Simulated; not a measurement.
`F[C@H]1C[C@@H]1[AlH2]` + `FCS` → `FC[S][AlH2]` + `FC1CC1` at 298.15 K and 1 bar (ligand exchange at the Al–C bond).

Isolated molecules relaxed with PBE0-D4/def2-TZVP; ΔE leaves out vibrations. CCSD(T)/CBS is the MP2 limit (def2-TZVPP, def2-QZVPP) plus CCSD(T) − MP2 in def2-TZVPP, frozen cores. Each species was taken in one conformer, which may not be the lowest. Close contacts that the SMILES don't draw, and that count in the energies: Al···F 2.00 Å in `FC[S][AlH2]`.

| species | CCSD(T)/CBS energy (Eh) | H − E (kJ/mol) | S (J/(mol·K)) |
| --- | --- | --- | --- |
| `F[C@H]1C[C@@H]1[AlH2]` | -459.51455 | 220.7 | 332.1 |
| `FCS` | -537.40796 | 116.5 | 271.6 |
| `FC[S][AlH2]` | -780.05455 | 137.8 | 319.5 |
| `FC1CC1` | -216.91305 | 206.6 | 271.7 |

H − E and S are ideal-gas, rigid-rotor, harmonic terms from PBE0-D4/def2-TZVP, for one conformer and one mirror image of each species. 1 Eh = 2625.50 kJ/mol, R = 8.31446 J/(mol·K).

By hand: ΔE, ΔH, ΔS and ΔG.

ΔE = (-780.05455) + (-216.91305) − (-459.51455) − (-537.40796) = -0.04509 Eh = -118.4 kJ/mol. Δ(H − E) = 137.8 + 206.6 − 220.7 − 116.5 = 7.2, so ΔH = -111.2 kJ/mol. ΔS = 319.5 + 271.7 − 332.1 − 271.6 = -12.5 J/(mol·K). ΔG = -111.2 − 298.15 × (-12.5)/1000 = -107.5 kJ/mol.

By hand: the equilibrium constant, and the temperature at which ΔG would vanish if ΔH and ΔS stayed fixed.

log₁₀ K = −ΔG/(RT ln 10) = 18.8. ΔG = 0 at ΔH/ΔS = 8896 K, far beyond where these terms or the molecules hold.

The number of gas molecules stays the same, so ΔS is small and ΔH decides. A doubt of 5 kJ/mol in ΔE shifts log₁₀ K by 0.9 here. Other conformers and mirror images would add mixing entropy, several J/(mol·K) or more a flexible species. Modes under 60 cm⁻¹, often nearly free rotors, make the harmonic entropy too high. These are equilibria of isolated gas molecules and say nothing of rates. Largest T1 diagnostic: 0.012 (customary marks: 0.02 for closed shells, 0.045 for open ones).

Wall times of runs on species here (6 to 11 atoms): PBE0-D4/def2-TZVPP single point (4 runs), 1.2 to 2.6 s each; MP2/def2-QZVPP single point (4 runs), 7 to 21 s each; PBE0-D4/def2-TZVP relaxation (4 runs), 13 to 25 s each; CCSD(T)/def2-TZVPP single point (4 runs), 14 to 91 s each; PBE0-D4/def2-TZVP vibrational analysis (4 runs), 38 s to 1.7 min each. They ran on 2 to 4 threads of various AMD EPYC and Arm Neoverse processors (where recorded). Some hosts were shared with other jobs. The program was a development build.
